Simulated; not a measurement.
Values are calculated unless marked as measured or tabulated.
Removal energies from the uranium ion U12+, [Hg], by Delta-SCF beside the eigenvalue of the level emptied. Level of theory: scalar-relativistic Kohn-Sham, BLYP, spin-polarised, spherical densities, finite nucleus; Fermi nuclear charge, rms radius of each element as measured or else 0.836 A^(1/3) + 0.57 fm (a radial shooting solver on a logarithmic mesh with Libxc functionals). Open shells are filled with parallel spins first.

| removed from | final configuration | Delta-SCF (eV) | -eigenvalue (eV) |
|---|---|---|---|
| 6s | [Xe] 4f14 5d10 6s1 | 213.90 | 205.75 |
| 5d | [Xe] 4f14 5d9 6s2 | 286.24 | 274.08 |
| 5p | [Kr] 4d10 4f14 5s2 5p5 5d10 6s2 | 398.53 | 385.21 |
| 5s | [Kr] 4d10 4f14 5s1 5p6 5d10 6s2 | 503.76 | 489.31 |

Cost: 5 timed runs behind this took 0.22 to 0.23 s of wall time each (median 0.22 s), on one thread (processor not recorded).
